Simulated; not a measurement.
Ni2+, configuration [Ar] 3d8.

Calculated with a radial shooting solver on a logarithmic mesh with Libxc functionals: non-relativistic Kohn-Sham, Wu-Cohen GGA, spin-polarised, spherical densities, point nucleus; open shells are filled with parallel spins first.

Energy parts (hartree):
part                       energy
total                 -1506.63605
kinetic                1505.55176
electron-nucleus      -3578.29108
Hartree                 627.99051
exchange-correlation    -61.88725

Orbitals (lengths in bohr, moments of r in powers of bohr; r(max) is where P^2 peaks; r(90%) holds 90 % of the orbital's charge):
| orbital | occ. | eigenvalue (hartree) | r(max) | <1/r> | r(90%) | <r^2> |
|---|---|---|---|---|---|---|
| 1s up | 1 | -299.1189 | 0.03616 | 27.50 | 0.0977 | 0.004033 |
| 1s down | 1 | -299.1189 | 0.03616 | 27.50 | 0.0977 | 0.004032 |
| 2s up | 1 | -36.08728 | 0.2077 | 5.945 | 0.384 | 0.07280 |
| 2s down | 1 | -36.04440 | 0.2076 | 5.949 | 0.384 | 0.07270 |
| 2p up | 3 | -31.60564 | 0.1661 | 5.907 | 0.354 | 0.05760 |
| 2p down | 3 | -31.57347 | 0.1660 | 5.911 | 0.354 | 0.05750 |
| 3s up | 1 | -4.71666 | 0.6478 | 1.885 | 1.13 | 0.6504 |
| 3s down | 1 | -4.63392 | 0.6483 | 1.881 | 1.13 | 0.6531 |
| 3p up | 3 | -3.34957 | 0.6503 | 1.759 | 1.21 | 0.7224 |
| 3p down | 3 | -3.26843 | 0.6510 | 1.753 | 1.21 | 0.7274 |
| 3d up | 5 | -1.08321 | 0.6264 | 1.399 | 1.65 | 1.185 |
| 3d down | 3 | -1.00809 | 0.6299 | 1.381 | 1.69 | 1.243 |
| 4s up | 0 | -0.78688 | 2.021 | 0.5534 | 3.49 | 6.320 |
| 4s down | 0 | -0.76156 | 2.057 | 0.5421 | 3.55 | 6.549 |
| 4p up | 0 | -0.54887 | 2.420 | 0.4554 | 4.21 | 9.136 |
| 4p down | 0 | -0.53132 | 2.477 | 0.4441 | 4.30 | 9.533 |

The highest occupied level is 3d down at -27.432 eV. The electron density at the nucleus is 1.493e+04 e/bohr^3. Virial ratio -V/T = 2.00072. For comparison, the ionisation energy in NIST's Atomic Spectra Database is 35.19 eV (measured). In exact Kohn-Sham theory the highest level is minus the ionisation energy, but local and semilocal functionals leave it too shallow, through self-interaction and a potential that decays too fast; potentials with the right tail come closer.

Run time: the run behind this took 0.16 s of wall time on one thread (processor not recorded).
